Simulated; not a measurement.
System: SiH$_{2}$Br, charge 0, doublet. SiH2Br (SMILES [SiH2]Br, doublet).
B3LYP-D3(BJ)/def2-TZVP minimum from the program:
```
Si
H 1 1.4845
H 1 1.4845 2 110.79
Br 1 2.2355 2 108.31 3 -118.67
```
Charge 0, spin multiplicity 2.

Total energies in hartree. Radicals and triplets start from unrestricted determinants; spin-orbit coupling is neglected. Correlated methods leave the cores frozen (noble-gas shells, and filled d and f shells in the p block). No relativity. Where a partner has so few electrons that a lower coupled-cluster level is exact, that level stands in. Spin-orbit terms, left out, reach several kcal/mol for Br and I, and more for heavier atoms.

| species | HF/def2-TZVPP | CCSD(T)/def2-TZVPP | HF/def2-QZVPP | CCSD(T)/def2-QZVPP | CCSDT(Q)/def2-TZVPP |
|---|---|---|---|---|---|
| 1: SiH2Br (SMILES [SiH2]Br, doublet) | -2862.52861 | -2862.83822 | -2862.58704 | -2862.92231 | -2862.83982 |
| 2: Si (triplet) | -288.85084 | -288.92770 | -288.85873 | -288.93839 | -288.92853 |
| 3: Br (doublet) | -2572.39810 | -2572.55635 | -2572.44770 | -2572.62201 | -2572.55702 |
| 4: H (doublet) | -0.49981 | -0.49981 | -0.49998 | -0.49998 | -0.49981 |

Question: Work out the atomisation energy (electronic, to ground-state atoms) in kcal/mol: take Hartree-Fock from def2-QZVPP, extrapolate the CCSD(T) correlation energy as X^-3 (X = 3, 4), and add CCSDT(Q) - CCSD(T) in def2-TZVPP. 1 hartree = 627.51 kcal/mol.

Answer: 
Species 1: correlation (64·(-0.33527) - 27·(-0.30961))/37 = -0.35399; step -0.00160; E1 = -2862.58704 + (-0.35399) + (-0.00160) = -2862.94263
Species 2: correlation (64·(-0.07966) - 27·(-0.07686))/37 = -0.08170; step -0.00083; E2 = -288.85873 + (-0.08170) + (-0.00083) = -288.94126
Species 3: correlation (64·(-0.17431) - 27·(-0.15825))/37 = -0.18603; step -0.00067; E3 = -2572.44770 + (-0.18603) + (-0.00067) = -2572.63440
Species 4: correlation (64·(0.00000) - 27·(0.00000))/37 = 0.00000; step +0.00000; E4 = -0.49998 + (0.00000) + (+0.00000) = -0.49998
-1·E1 +1·E2 +1·E3 +2·E4 = 0.36701 hartree = 230.3 kcal/mol.
